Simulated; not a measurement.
Bk77+, configuration [Ar] 3d2. Method: scalar-relativistic Kohn-Sham, PBEsol, spin-polarised, spherical densities, finite nucleus; open shells are filled with parallel spins first (spin-orbit coupling, left out, can overturn this in heavy ions); Fermi nuclear charge, rms radius 5.82 fm (estimated from 0.836 A^(1/3) + 0.57 fm); computed with a radial shooting solver on a logarithmic mesh with Libxc functionals.

Normalised radial functions P(r) = r R(r), r in bohr:

r,3s up,3p down,3d up
0.0005172,0.4622,0.0098,0.0000
0.0006419,0.5317,0.0138,0.0000
0.0007966,0.6089,0.0194,0.0001
0.0009808,0.6902,0.0269,0.0001
0.001217,0.7811,0.0379,0.0003
0.001511,0.8769,0.0532,0.0005
0.001875,0.9745,0.0745,0.0008
0.002309,1.0656,0.1030,0.0014
0.002865,1.1502,0.1437,0.0024
0.003556,1.2143,0.1996,0.0042
0.004413,1.2441,0.2757,0.0074
0.005434,1.2239,0.3734,0.0127
0.006744,1.1320,0.5062,0.0221
0.00837,0.9460,0.6766,0.0384
0.01039,0.6469,0.8873,0.0660
0.01279,0.2436,1.1248,0.1100
0.01587,-0.2830,1.3924,0.1842
0.0197,-0.8732,1.6478,0.3023
0.02445,-1.4331,1.8322,0.4838
0.0301,-1.8097,1.8628,0.7385
0.03736,-1.8631,1.6438,1.1023
0.04637,-1.4234,1.0834,1.5669
0.05755,-0.4503,0.1628,2.0966
0.07142,0.8942,-1.0051,2.6042
0.08794,2.1799,-2.1106,2.9430
0.1091,3.0330,-2.8831,2.9923
0.1355,3.0710,-2.9878,2.6484
0.1681,2.3670,-2.4196,1.9750
0.207,1.4081,-1.5425,1.2192
0.2569,0.5985,-0.7206,0.5718
0.3188,0.1739,-0.2358,0.1941
0.3957,0.0318,-0.0500,0.0440

3s up: eigenvalue -12256.1 eV, 2 radial nodes at r = 0.0142, 0.0621 bohr, <r> = 0.130 bohr, 90 % of the charge inside 0.190 bohr. 3p down: eigenvalue -10918.1 eV, 1 radial node at r = 0.0594 bohr, <r> = 0.133 bohr, 90 % of the charge inside 0.198 bohr. 3d up: eigenvalue -10046.6 eV, 0 radial nodes, <r> = 0.120 bohr, 90 % of the charge inside 0.182 bohr.

Time and hardware: the calculation behind this took 0.14 s (wall time) on one thread (processor not recorded).
